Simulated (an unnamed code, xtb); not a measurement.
Final energies of CH7Si2 (drawn as [SiH2]C[SiH3]), multiplicity 2 in kcal/mol relative to the start "every atom displaced at random, sigma 0.10 A", each level at its own relaxed geometry (xtb for GFN2-xTB, else the unnamed code in def2-TZVP; the unnamed code runs unrestricted). A few starts can't show that the lowest structure is among them.

GFN2-xTB has no spin polarisation.

The structure taken as zero, at PBE0/def2-TZVP:

```xyz
10

Si     1.6949     0.4743     0.1595
C      0.2173    -0.6143    -0.2287
Si    -1.4244     0.0855     0.3446
H      2.9898    -0.1963    -0.1496
H      1.6131     1.7733    -0.5648
H      0.1752    -0.7766    -1.3128
H      0.3661    -1.5926     0.2391
H     -2.5518    -0.7808    -0.0945
H     -1.6294     1.4459    -0.2209
H     -1.4506     0.1816     1.8281
```
Charge 0, spin multiplicity 2.

| start | ends at PBE0 as | GFN2-xTB | PBE | PBE0 |
|---|---|---|---|---|
| every atom displaced at random, sigma 0.10 A | same bonds (C1) | 0.0 | 0.0 | 0.0 |
| positions of Si1 and C2 exchanged | [CH2][SiH2][SiH3] (Cs) | 16.8 | 9.7 | 9.8 |
